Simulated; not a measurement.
Am+, 94 electrons, occupied as [Rn] 5f7 7s1.

Calculated with a radial shooting solver on a logarithmic mesh with Libxc functionals: non-relativistic Kohn-Sham, PBE, spin-unpolarised, spherical densities, point nucleus; relativity is left out, which matters for an element this heavy.

Energy parts (hartree):
total: -27699.8663
kinetic: 27694.4563
electron-nucleus: -65703.2540
Hartree: 10767.7470
exchange-correlation: -458.8156

Orbitals (lengths in bohr, moments of r in powers of bohr; <r^-3> diverges for s and p1/2):
\begin{tabular}{lrrr}
orbital & occ. & eigenvalue (hartree) & <r^-3> \\ \hline
1s & 2 & -3946.368 & - \\
2s & 2 & -688.9627 & - \\
2p & 6 & -667.3171 & 31110 \\
3s & 2 & -175.4605 & - \\
3p & 6 & -164.7992 & 7090 \\
3d & 10 & -144.8822 & 1295 \\
4s & 2 & -45.02130 & - \\
4p & 6 & -40.04346 & 1858 \\
4d & 10 & -30.74777 & 313.0 \\
4f & 14 & -17.82352 & 82.00 \\
5s & 2 & -9.88394 & - \\
5p & 6 & -7.91921 & 454.1 \\
5d & 10 & -4.46738 & 64.06 \\
5f & 7 & -0.54881 & 8.541 \\
6s & 2 & -1.52367 & - \\
6p & 6 & -0.99326 & 66.42 \\
7s & 1 & -0.27923 & - \\
\end{tabular}

The highest occupied level is 7s at -7.598 eV. The electron density at the nucleus is 6.195e+05 e/bohr^3. The density falls to 0.001 e/bohr^3 at r = 4.70 bohr.

Run on one thread of a shared host, so times are rough (Intel(R) Xeon(R) Platinum 8488C): 0.14 s of CPU time, 0.15 s wall, 14 iterations on 2686 mesh points.
